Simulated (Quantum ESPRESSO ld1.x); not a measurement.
The numbers below are computed, except where a source is named.
One sound ld1.x (Quantum ESPRESSO 7.5) input for neutral americium gives E = -30375.704 hartree in 34 iterations:

```
 &input
    zed=95.0,
    iswitch=1,
    rel=1,
    lsd=1,
    dft='PW',
    config='[Rn] 5f7 7s2',
    verbosity='high',
    prefix='ld1',
    max_out_wfc=37,
    file_charge='ld1.rho',
 /
```

Changed or added lines, one case at a time, and what came of them:

- isic=1 latt=1: refused. The program stops in ld1_readin with "isic and latter correction not allowed": the two corrections exclude each other.
- config='[Rn] 5f7 7s2 5g1': refused. The program stops in el_config with "l not found:G": the config string knows s, p, d and f alone.
- xmin=-14.0: usable despite the warning. The mesh starts very near the nucleus, where rounding noise provokes warnings (final residual 6e-13); the energy differs from the default mesh by -0.0006085 hartree, which is rather the error of the default start.
- beta=0.01: not converged. So little new potential is mixed in that the limit of 200 iterations comes first; the energy is off by -0.007025 hartree.
- config='[Rn] 5f7 7s2 7s2': refused. The program stops in occ_spin with "wrong occupations": a shell may stand twice only as spin up and down (lsd = 1) or as its two j (rel = 2, l > 0), within their capacities.
- relativistic=1: refused. The program stops in ld1_readin with "reading input namelist": the namelist holds a keyword that &input does not know.
- atom='D2' (without zed): crashed. The symbol names no element; the program warns, takes a nuclear charge of zero and dies without a result.
